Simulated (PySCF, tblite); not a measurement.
Isomers of [C8H13NP]+ (charge +1). Calculated harmonic vibrations of the isolated species, GFN2-xTB (tblite), most abundant isotopes, no scaling. Against measured fundamentals such values can be off by several per cent, at times by over 20. Modes of hydrogen on phosphorus can be 10 to 20 % off. One conformer each.

Electronic energies: PBE0/pcSseg-1 single points on the GFN2-xTB geometries (PySCF, gas phase).

| SMILES | electronic energy, lowest = 0 (kcal/mol) |
| --- | --- |
| CC[P@@H+](C)c1ccccn1 | 0.0 |
| C[C@@H]1[C@H](C)[P@@H+]1n1cccc1 | 45.1 |
| CC[P@H+](C)c1ccncc1 | 8.3 |
| CC[P@H+](C)c1cccnc1 | 5.9 |

Task: How do GFN2-xTB zero-point energies change the relative energies?

Result: 
```tsv
SMILES	ZPE (kcal/mol)	of it from modes above 1550 cm⁻¹	electronic (kcal/mol)	with ZPE, lowest = 0 (kcal/mol)	lowest mode (cm⁻¹)	rings
CC[P@@H+](C)c1ccccn1	117.1	57.6	0.0	0.0	33	1
CC[P@H+](C)c1cccnc1	117.0	57.5	5.9	5.8	20	1
CC[P@H+](C)c1ccncc1	116.9	57.5	8.3	8.1	20	1
C[C@@H]1[C@H](C)[P@@H+]1n1cccc1	117.7	58.4	45.1	45.7	54	2
```

The zero-point energies span 0.8 kcal/mol, from `CC[P@H+](C)c1ccncc1` to `C[C@@H]1[C@H](C)[P@@H+]1n1cccc1`. The order is unchanged.

Task: And how do the electronic energies of GFN2-xTB itself compare?

Result: `CC[P@@H+](C)c1ccccn1` 0.0; `CC[P@H+](C)c1cccnc1` 6.6; `CC[P@H+](C)c1ccncc1` 8.3; `C[C@@H]1[C@H](C)[P@@H+]1n1cccc1` 27.6 kcal/mol, lowest = 0. Against the energies above, taken from the same isomer `CC[P@@H+](C)c1ccccn1`, the largest difference is 17.5 kcal/mol.

Wall time of the runs with 23 atoms in the input, where recorded: PBE0/pcSseg-1 NMR shielding in PySCF (4 runs), 28 s to 2.3 min each. They ran on one thread of AMD EPYC 9R45 or Arm Neoverse V2 (where recorded). Each time covers all that its run computed. Some hosts were shared, so the times are rough.
